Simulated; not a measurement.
`NC#[C][GeH3]` + `BC[SiH3]` → `B[CH]([SiH3])[GeH3]` + `C#CN`  (formal exchange of groups at a Ge–C bond)

Computed with an electronic-structure code on PBE0-D4/def2-TZVP structures; ΔE is electronic, products minus reactants. CCSD(T)/CBS adds triple-zeta CCSD(T) − MP2 to the extrapolated MP2 energy (def2 sets, frozen cores). This one scheme is used for every species. Functionals use def2-TZVPP. B3LYP here is the variant with VWN-RPA as its local correlation; programs differ in this. For Ge outer-core shells are correlated without core-valence functions, which leaves a few kJ/mol of doubt a bond. Scalar relativity is left out up to krypton. One conformer a species, not always the lowest.

```
             level  ΔE (kcal/mol)  difference from CCSD(T)/CBS
            PBE-D4            5.0                          1.2
           ωB97X-V            5.5                          1.7
              PBE0            6.2                          2.4
             B3LYP            7.7                          3.9
     HF/def2-TZVPP            9.3                          5.5
SCS-MP2/def2-TZVPP            5.8                          2.0
   CCSD/def2-TZVPP            5.5                          1.7
CCSD(T)/def2-TZVPP            5.0                          1.2
     HF/def2-QZVPP            9.2                          5.4
      HF/CBS(def2)            9.2                          5.4
       CCSD(T)/CBS            3.8                            0
```

Largest T1 diagnostic among the species: 0.012.

The D4 term adds −2.1 kcal/mol with B3LYP and −1.2 kcal/mol with PBE0; it sums over pairs of atoms, weighted by their polarisabilities, and B3LYP, whose exchange is more repulsive, gets the larger term. In def2-TZVPP, CCSD(T) changes the Hartree–Fock value by −4.2 kcal/mol (the triples alone add −0.4 kcal/mol) and MP2 changes it by −4.5 kcal/mol.

CCSD(T)/CBS has its own doubt, a few kJ/mol and more with outer-core shells, so smaller differences from it don't rank the levels.

Wall-clock times of runs on species here (6 to 13 atoms): PBE-D4/def2-TZVPP single point (4 runs), 0.6 to 3.5 s each on 2 to 4 threads; PBE0-D4/def2-TZVPP single point (4 runs), 0.6 to 4.2 s each on 2 to 4 threads; PBE0-D4/def2-TZVP relaxation (4 runs), 4.1 to 96 s each on 2 to 4 threads; MP2/def2-QZVPP single point (3 runs), 18 to 38 s each on 2 to 4 threads; PBE0-D4/def2-TZVP vibrational analysis (3 runs), 15 s to 2.7 min each on 2 threads; CCSD(T)/def2-QZVPP single point, 2.9 min on 2 threads. The processor was Arm Neoverse V1 (where recorded). Some hosts were shared with other jobs. The program was a development build.
